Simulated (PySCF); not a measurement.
**How the electrostatic solvation energy scales with the dielectric constant**

System: H2AlFS2 (SMILES [F][Al]([SH])[SH]), singlet, geometry from GFN2-xTB (such geometries of metal compounds can be far from the true shape). Level: PBE0/6-31G run with PySCF. Sums are taken with unrounded values, so a last digit can differ.

IEF-PCM at a fixed geometry gives E(solvent) - E(gas) = -12.37 kcal/mol in water (ε = 78.3553). Other solvents: 2-propanol (ε = 19.264), chloroform (ε = 4.7113).

**Question.** Estimate the other solvents by scaling with f(ε) = (ε - 1)/(2ε + 1) (Onsager, for a dipole).

**Answer.** f = 0.4905 for water; each estimate is -12.37 × f(ε)/0.4905.
| solvent | f(ε) | estimate (kcal/mol) | IEF-PCM run (kcal/mol) |
|---|---|---|---|
| 2-propanol | 0.4621 | -11.65 | -11.53 |
| chloroform | 0.3561 | -8.98 | -8.58 |
The scaling leaves out higher multipoles, the cavity's shape and the solute's polarisation. Cavity and dispersion terms are in neither column.
